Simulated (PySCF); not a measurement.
# U: excitation energy

U [Rn] 5f3 6d1 7s2 (high-spin determinant) → U [Rn] 5f4 6d1 7s1 (high-spin determinant), as a difference of total energies. Calculation: PySCF 2.14, in cc-pVDZ-X2C; scalar relativity by spin-free X2C-1e. The calculations carry no spin-orbit coupling.

```json
{"method": "LDA", "excitation energy (eV)": "1.159"}
{"method": "PBE", "excitation energy (eV)": "0.993"}
{"method": "PBE0", "excitation energy (eV)": "1.380"}
{"method": "r2SCAN", "excitation energy (eV)": "0.902"}
```

One determinant can mix LS terms or lose the atom's symmetry, so its energy needn't be that of a pure term.
